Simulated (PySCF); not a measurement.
# C₆ coefficients of unlike pairs at r2SCANh

Calculated with PySCF 2.14 from the dipole response of each species, C₆(A,B) = (3/π) ∫ α_A(iu) α_B(iu) du, in atomic units, from isotropic polarisabilities. For ions this is the dispersion term alone; charge-induced terms of lower order in 1/R come first.

| species | configuration | basis | relativity | α (bohr³) | C₆ (like pair) |
| --- | --- | --- | --- | --- | --- |
| Os | [Xe] 4f14 5d6 6s2 (5D) | aug-cc-pVDZ-PP with ECP60MDF (5s5p4d2f) | core potential | 58.59 | 668.6 |
| Ar³⁺ | [Ne] 3s2 3p3 (4S) | dyall-av2z (13s9p2d) | none | 3.623 | 10.18 |
| At³⁺ | [Xe] 4f14 5d10 6s2 6p2 (3P) | aug-cc-pwCVTZ-DK3 (11s10p8d5f1g) | spin-free X2C | 11.29 | 80.42 |

Estimate C₆ for Ar³⁺ with Os.

The integral gives 71.64. The combination rule 2 C_A C_B / (C_A α_B/α_A + C_B α_A/α_B) gives 66.08 and the geometric mean 82.48.

No spin-orbit coupling is included, so At³⁺, close to jj coupling, stand for model states.

The other pairs:

```csv
pair,C₆
"At³⁺, Os",208.4
"At³⁺, Ar³⁺",28.48
```
